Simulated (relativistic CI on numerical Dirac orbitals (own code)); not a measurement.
## Electric-dipole transitions in Og106+

Calculated at this level of theory: Dirac-Coulomb-Breit CI, separate exchange-only KLI orbitals for each configuration, model QED (radiative potential, 1s self-energy scaled to tabulated hydrogen-like ionisation energies up to Z = 110 and extrapolated), unscaled Slater integrals (own radial code, finite nucleus).

Configurations in the expansion (outside the closed core [Ne]): 3s2, 3s.3p, 3p2, 3s.3d, 3d2, 3p.3d, 3p.4s, 3s.4s, 3d.4s, 3s.4p, 3s.4d, 3s.4f, 3s.5s, 3s.5p, 4s2, 3s.5d. Levels of other configurations are missing.

```tsv
λ vac (Å)	Lower	Upper	A (s⁻¹)	E lower (eV)	E upper (eV)
1.3975	3s.3p 3P°_2 [5]	3s.4d 3D_3 [46]	9.05e+14	4424.1	13296.3
1.4074	3s.3p 1P°_1 [6]	3s.4d 1D_2 [47]	8.09e+14	4490.2	13299.7
1.4487	3s.3d 3D_1 [9]	3s.4f 3F°_2 [48]	1.70e+15	4807.3	13365.7
1.4539	3s.3d 3D_2 [10]	3s.4f 3F°_3 [49]	1.48e+15	4842.3	13369.7
1.5522	3s.3d 3D_3 [13]	3s.4f 3F°_4 [50]	1.87e+15	5508.1	13495.8
1.5566	3s.3d 1D_2 [14]	3s.4f 1F°_3 [51]	1.79e+15	5540.2	13505.3
1.8738	3s.3p 3P°_2 [5]	3s.4s 3S_1 [33]	5.59e+14	4424.1	11040.9
2.7170	3p.3d 3F°_2 [11]	3d2 3F_2 [23]	2.30e+14	5079.9	9643.1
2.7231	3s.3p 3P°_1 [3]	3s.3d 3D_2 [10]	4.53e+14	289.3	4842.3
2.7252	3s.3p 3P°_0 [2]	3s.3d 3D_1 [9]	1.74e+14	257.8	4807.3
2.7364	3p2 1D_2 [7]	3p.3d 3D°_2 [19]	2.26e+14	4748.7	9279.7
2.7367	3p.3d 3F°_3 [16]	3d2 1G_4 [31]	2.18e+14	5831.8	10362.3
2.7367	3p2 3P_0 [4]	3p.3d 3D°_1 [12]	3.02e+14	627.0	5157.3
2.7475	3s.3p 3P°_2 [5]	3p2 3P_2 [17]	2.87e+14	4424.1	8936.8
2.7550	3s.3p 3P°_0 [2]	3p2 3P_1 [8]	1.71e+14	257.8	4758.1
2.7612	3s2 1S_0 [1]	3s.3p 1P°_1 [6]	3.82e+14	0.0	4490.2
2.7639	3p.3d 3D°_1 [12]	3d2 3F_2 [23]	2.20e+14	5157.3	9643.1
2.7839	3s.3d 3D_3 [13]	3p.3d 3F°_4 [25]	2.76e+14	5508.1	9961.7
2.7842	3s.3d 3D_2 [10]	3p.3d 3F°_3 [20]	4.63e+14	4842.3	9295.3
2.7883	3s.3p 1P°_1 [6]	3p2 3P_2 [17]	2.82e+14	4490.2	8936.8
```

Terms are leading LS components. Brackets give the number of a level in order of energy, since labels repeat. The list gives strong lines, with weight on those to low levels, without lines whose two gauges differ by over a factor of 2.5. Levels whose partners in the same complex of configurations lie outside the list can be far off, and so can their lines. Rates are taken at the computed energies, electric ones in the length gauge.

At this charge energies of transitions that change n are usually good to better than 1 %, and those within a shell (Δn = 0) to a few per cent.

Q: From the table, what is the radiative lifetime of 3d2 3F_2?

A: The listed rates from this level add up to about 4.50e+14 s⁻¹, 100 % of its decay; with all channels τ = 2.22e-15 s.

LS names give the leading component of a level, which can be under half, so a name can repeat, a term be missing and a line seem to break the LS rules.

Run time: the run behind this needed 0.82 s on one thread (processor not recorded).
